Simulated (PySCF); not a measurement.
Below is a simulated gas-phase C 1s photoelectron spectrum of `CC#C[SiH3]`.

Every computed line was given a Gaussian of 0.7 eV full width at half maximum and an area set by the number of equivalent atoms; the highest printed point is 100. Computed with delta-SCF UKS SCAN, pcX-2 on the ionised atom, pcseg-1 elsewhere, spin-free X2C in PySCF 2.14.0.

binding energy (eV), intensity and a bar:
```
    288.5          0 
    288.6          1 
    288.7          2 #
    288.8          5 #
    288.9         11 ###
    289.0         21 ######
    289.1         36 ###########
    289.2         55 ################
    289.3         74 ######################
    289.4         91 ###########################
    289.5        100 ##############################
    289.6        100 ##############################
    289.7         94 ############################
    289.8         87 ##########################
    289.9         83 #########################
    290.0         86 ##########################
    290.1         93 ############################
    290.2         99 ##############################
    290.3        100 ##############################
    290.4         92 ############################
    290.5         76 #######################
    290.6         57 #################
    290.7         38 ###########
    290.8         24 #######
    290.9         17 #####
    291.0         16 #####
    291.1         22 ######
    291.2         34 ##########
    291.3         52 ################
    291.4         71 #####################
    291.5         88 ##########################
    291.6         96 #############################
    291.7         95 ############################
    291.8         83 #########################
    291.9         65 ###################
    292.0         45 ##############
    292.1         28 ########
    292.2         16 #####
    292.3          8 ##
    292.4          3 #
    292.5          1 
    292.6          0
```

Problem. How many maxima does the curve show, and how many computed lines lie under it?

Solution. The curve has 3 maxima (at 289.6, 290.3 and 291.6 eV). Under it lie 3 lines from 3 inequivalent carbon sites.

Problem. Decompose the envelope and assign each component. Numbering: `[CH3:1][C:2]#[C:3][SiH3:4]`.

Solution. 
| position (eV) | relative area | line | atoms | environment |
| --- | --- | --- | --- | --- |
| 289.52 | 1 | C 1s | C3 | alkyne carbon |
| 290.29 | 1 | C 1s | C2 | alkyne carbon |
| 291.63 | 1 | C 1s | C1 | propargylic carbon |

Lowest listed C 1s: C3, bonded to C (triple bond) and Si. Highest, 2.11 eV above it: C1, bonded to C and 3 H. The widest gap between neighbouring values is 1.34 eV, between 290.29 and 291.63 eV. Summing the Pauling electronegativity differences to the bonded atoms, each weighted by its formal bond order, gives -0.65 for the lowest site and -1.05 for the highest; the largest sum, 0.00, belongs to C2, 1.34 eV below the top. The smallest sum, -1.05, belongs to C1, 2.11 eV above the lowest.

No satellites, vibrations or lifetime broadening are included. The unrestricted hole states depart most from a pure doublet (⟨S²⟩ = 0.75; over 0.85 named) for C 1s of C2 (0.85), which makes this value less certain. Isolated species at its GFN2-xTB geometry, gas phase.

Time: 16 s of wall time. Hardware: x86-64 server, one thread (shared host).
